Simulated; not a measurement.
Program: an electronic-structure code. Geometries: PBE0-D4/def2-TZVP. ΔE: electronic, gas phase. CBS: MP2 limit from def2 TZ/QZ plus the TZ coupled-cluster correction, frozen cores. Functionals use def2-TZVPP. B3LYP here is the variant with VWN-RPA as its local correlation; programs differ in this. Elements past krypton have def2 core potentials. For I outer-core shells are correlated without core-valence functions, which leaves a few kJ/mol of doubt a bond. One conformer a species, not always the lowest.

`CCOBS` + `C=C(C)I` → `CBOCC` + `C=C(S)I`  (formal exchange of groups at a B–S bond)

`CCOBS`:

Cartesian coordinates in Å:
```
C -1.508 1.070 -0.147
C -0.022 1.012 0.102
O 0.553 -0.081 -0.600
B 1.063 -1.145 0.041
S 1.733 -2.483 -0.974
H -2.003 0.177 0.242
H -1.938 1.944 0.348
H -1.717 1.140 -1.216
H 0.467 1.919 -0.264
H 0.194 0.917 1.171
H 1.079 -1.216 1.238
H 2.098 -3.253 0.060
```

`C=C(C)I`:

Cartesian coordinates in Å:
```
C -1.103 0.493 -0.723
C -0.191 -0.325 -0.225
C 0.907 0.049 0.706
I -0.229 -2.359 -0.754
H -1.882 0.167 -1.398
H -1.080 1.544 -0.448
H 0.836 -0.513 1.641
H 1.884 -0.174 0.269
H 0.858 1.117 0.932
```

`CBOCC`:

Z-matrix (Å, degrees):
```
C
B 1 1.561
H 1 1.091 2 113.4
H 1 1.096 2 110.2 3 -122.1
H 1 1.096 2 110.2 3 122.1
O 2 1.347 1 119.7 3 -0.2
H 2 1.208 1 121.9 3 179.8
C 6 1.418 2 122.3 1 179.2
C 8 1.509 6 110.3 2 -113.6
H 8 1.096 6 109.7 2 8.9
H 8 1.094 6 107.2 2 126.1
H 9 1.092 8 110.6 6 -56.8
H 9 1.092 8 110.8 6 63.4
H 9 1.093 8 110.2 6 -176.7
```

`C=C(S)I`:

```xyz
7

C    -0.335    0.688    0.583
C    -0.079   -0.069   -0.475
S     0.920   -1.498   -0.564
I    -0.904    0.381   -2.343
H     0.096    0.450    1.550
H    -0.975    1.557    0.514
H     1.278   -1.509    0.735
```

| level | ΔE (kcal/mol) | difference from CCSD(T)/CBS |
| --- | --- | --- |
| PBE0-D4 | 20.4 | 0.0 |
| ωB97M-V | 20.2 | -0.2 |
| r2SCAN | 20.3 | -0.1 |
| B3LYP | 20.0 | -0.4 |
| HF/def2-TZVPP | 22.9 | 2.5 |
| MP2/def2-TZVPP | 20.8 | 0.4 |
| CCSD/def2-TZVPP | 21.4 | 1.0 |
| HF/def2-QZVPP | 22.7 | 2.3 |
| MP2/def2-QZVPP | 20.4 | 0.0 |
| HF/CBS(def2) | 22.7 | 2.3 |
| CCSD(T)/CBS | 20.4 | 0 |

Largest T1 diagnostic among the species: 0.013.

In def2-TZVPP, CCSD(T) changes the Hartree–Fock value by −1.8 kcal/mol (the triples alone add −0.3 kcal/mol) and MP2 changes it by −2.0 kcal/mol. From PBE to PBE0 (25 % exact exchange), in def2-TZVPP and without D4, ΔE moves by +1.0 kcal/mol.

CCSD(T)/CBS has its own doubt, a few kJ/mol and more with outer-core shells, so smaller differences from it don't rank the levels.

Wall times of runs on species here (7 to 14 atoms): PBE0-D4/def2-TZVPP single point (4 runs), 2.2 to 4.7 s each; wB97M-V/def2-TZVPP single point (4 runs), 9 to 19 s each; B97M-V/def2-TZVPP single point (2 runs), 11 to 16 s each; PBE0-D4/def2-TZVP relaxation (4 runs), 18 to 38 s each; CCSD(T)/def2-TZVPP single point (4 runs), 1.9 to 6.3 min each; PBE0-D4/def2-TZVP vibrational analysis (2 runs), 1.9 to 5 min each. They ran on 2 to 4 threads of Arm Neoverse V1 or Arm Neoverse V2 (where recorded). Some hosts were shared, so the times are rough. The program was a development build.
